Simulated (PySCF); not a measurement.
# Po²⁺: ionisation energy

Po²⁺ [Xe] 4f14 5d10 6s2 6p2 (3P) → Po³⁺ [Xe] 4f14 5d10 6s2 6p1 (2P), as a difference of total energies. Computed with PySCF 2.14 in def2-TZVP with the def2 core potential (60 electrons) (6s5p3d2f, 50 functions), with scalar relativity through the core potential. Correlated levels: valence: 5s2 5p6 5d10 frozen. The calculations carry no spin-orbit coupling.

```csv
method,ionisation energy (eV)
UHF,25.603
M06-L,25.587
PBE,26.119
MP2 (valence),25.879
SCS-MP2 (valence),25.821
CCSD (valence),25.917
CCSD(T) (valence),25.930
```

Problem. How much does correlation contribute at CCSD(T) (valence)?

Solution. 25.930 − (25.603) = 0.327 eV, measured against UHF.

Spin-orbit coupling is strong in these open shells (close to jj coupling). The scalar numbers leave it out and a first-order estimate fails, so it can dominate the gap to the real levels.

Errors of the correlated levels include the incompleteness of this basis and the frozen core.

For comparison: 27.3 ± 0.7 eV (semi-empirical (NIST evaluation); NIST Atomic Spectra Database, ionization energies).
